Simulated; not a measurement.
At82+, configuration [He] 2s1. All-electron calculation, non-relativistic Kohn-Sham, PBE, spin-polarised, spherical densities, point nucleus; open shells are filled with parallel spins first (spin-orbit coupling, left out, can overturn this in heavy ions); relativity is left out, which matters for an element this heavy. Program: a radial shooting solver on a logarithmic mesh with Libxc functionals.

Radial electron density D(r) = 4 pi r^2 rho(r):

```
   r/bohr * D(r) (the largest magnitude, 95.2, reaches the edge; | marks zero)
0.0006575 |*
0.0007354 |*
 0.000816 | *
0.0009127 | *
 0.001013 |  *
 0.001133 |  *
 0.001257 |   *
 0.001395 |    *
  0.00156 |     *
 0.001731 |      *
 0.001936 |       *
 0.002148 |         *
 0.002403 |          *
 0.002666 |            *
 0.002958 |               *
 0.003309 |                  *
 0.003672 |                     *
 0.004107 |                        *
 0.004557 |                            *
 0.005097 |                                *
 0.005656 |                                   *
 0.006275 |                                       *
 0.007019 |                                           *
 0.007788 |                                               *
 0.008711 |                                                  *
 0.009666 |                                                    *
  0.01081 |                                                      *
    0.012 |                                                      *
  0.01331 |                                                     *
  0.01489 |                                                  *
  0.01652 |                                               *
  0.01848 |                                         *
   0.0205 |                                    *
  0.02293 |                             *
  0.02545 |                       *
  0.02824 |                  *
  0.03158 |              *
  0.03505 |           *
   0.0392 |         *
  0.04349 |        *
  0.04865 |        *
  0.05398 |        *
   0.0599 |         *
    0.067 |        *
  0.07434 |       *
  0.08315 |      *
  0.09226 |    *
   0.1032 |   *
   0.1145 | *
   0.1271 |*
   0.1421 |*
   0.1577 *
   0.1764 *
   0.1957 *
   0.2189 *
   0.2429 *
   0.2695 *
```

D(r) has 2 maxima, at r = 0.0116, 0.0589 bohr, and minima at 0.0453 bohr, inside which lie 2.11 electrons.

The run behind this took 0.06 s of wall time on one thread (processor not recorded).
